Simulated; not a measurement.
An input meant for SnH2Me(NHMe) (C₂H₉NSn) (charge 0, singlet; with a point charge).

```yaml
crystal:
  periodic: [false, false, false]
  atoms:
    - {symbol: Sn, position_ang: [1.418011, 1.431468, 0.763236]}
    - {symbol: H, position_ang: [1.676975, 1.168398, 4.555807]}
    - {symbol: H, position_ang: [4.947445, 1.360136, -0.765758]}
    - {symbol: C, position_ang: [-0.981074, 5.287662, -0.667545]}
    - {symbol: H, position_ang: [0.162840, 7.307959, 0.066799]}
    - {symbol: H, position_ang: [-3.220696, 5.238938, 0.284884]}
    - {symbol: H, position_ang: [-1.143008, 5.313322, -3.097560]}
    - {symbol: N, position_ang: [-1.161279, -2.137352, -0.432631]}
    - {symbol: C, position_ang: [-0.164443, -5.096685, 0.282002]}
    - {symbol: H, position_ang: [-1.775991, -1.998665, -2.604038]}
    - {symbol: H, position_ang: [1.823607, -5.905764, -0.930150]}
    - {symbol: H, position_ang: [0.366587, -5.242247, 2.665001]}
    - {symbol: H, position_ang: [-1.948951, -6.727194, -0.120026]}
basis:
  gaussian: {orbitals: def2-SVPD, fitting: {mean_field: cc-pVTZ-jkfit}, point_charges: [{charge: 2.00, position_ang: [4.923, -0.012, 0.106]}]}
hamiltonian: {xc: {name: wB97M-V}}
scf: {lower_state_search: off}
```

```sh
$ dft run in.yaml --threads 2 --pin off --events-out ev --progress --plain --max-ram 4352MiB
```

Q: Predict how the program answers.

A: The program refused the input.
```
Functional definition: wB97M-V
Error: [file] the basis set cc-pVTZ-JKFIT has no functions for Sn
```

The run behind this (13 atoms in its input) lasted 0.1 s of wall time on 2 threads of Arm Neoverse V2. The host was shared, and the program was a development build.
